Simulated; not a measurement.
`BSC` + `C[SiH2]N` → `BN[SiH2]C` + CH₃SH at 400 K and 1 bar (ligand exchange at a B–S bond).

Computed with an electronic-structure code on PBE0-D4/def2-TZVP structures; ΔE is electronic, products minus reactants. CCSD(T)/CBS is the MP2 limit (def2-TZVPP, def2-QZVPP) plus CCSD(T) − MP2 in def2-TZVPP, frozen cores. This one scheme is used for every species. Each species was taken in one conformer, which may not be the lowest.

```
    species  CCSD(T)/CBS energy (Eh)  H − E (kJ/mol)  S (J/(mol·K))
      `BSC`               -463.64092           179.8          310.4
 `C[SiH2]N`               -386.08232           236.0          334.0
`BN[SiH2]C`               -411.50828           274.7          367.0
      CH₃SH               -438.22835           138.7          269.4
```

H − E and S are ideal-gas, rigid-rotor, harmonic terms from PBE0-D4/def2-TZVP, for one conformer and one mirror image of each species. 1 Eh = 2625.50 kJ/mol, R = 8.31446 J/(mol·K).

By hand: ΔE, ΔH, ΔS and ΔG.

ΔE = (-411.50828) + (-438.22835) − (-463.64092) − (-386.08232) = -0.01339 Eh = -35.2 kJ/mol. Δ(H − E) = 274.7 + 138.7 − 179.8 − 236.0 = -2.4, so ΔH = -37.6 kJ/mol. ΔS = 367.0 + 269.4 − 310.4 − 334.0 = -8.0 J/(mol·K). ΔG = -37.6 − 400 × (-8.0)/1000 = -34.4 kJ/mol.

By hand: the equilibrium constant, and the temperature at which ΔG would vanish if ΔH and ΔS stayed fixed.

log₁₀ K = −ΔG/(RT ln 10) = 4.5. ΔG = 0 at ΔH/ΔS = 4700 K, far beyond where these terms or the molecules hold.

The number of gas molecules stays the same, so ΔS is small and ΔH decides. A doubt of 5 kJ/mol in ΔE shifts log₁₀ K by 0.7 here. Other conformers and mirror images would add mixing entropy, several J/(mol·K) or more a flexible species. Modes under 60 cm⁻¹, often nearly free rotors, make the harmonic entropy too high. These are equilibria of isolated gas molecules and say nothing of rates. Largest T1 diagnostic: 0.014 (customary marks: 0.02 for closed shells, 0.045 for open ones).

Wall-clock times of runs on species here (6 to 12 atoms): PBE0-D4/def2-TZVPP single point (4 runs), 0.35 to 5 s each on 2 to 4 threads; MP2/def2-QZVPP single point (2 runs), 10 to 18 s each on 2 threads; PBE0-D4/def2-TZVP relaxation (4 runs), 2.7 to 37 s each on 2 to 4 threads; PBE0-D4/def2-TZVP vibrational analysis (4 runs), 7.5 s to 3.8 min each on 2 to 4 threads. The processor was Intel Xeon 6975P-C (where recorded). Some hosts were shared with other jobs. The program was a development build.
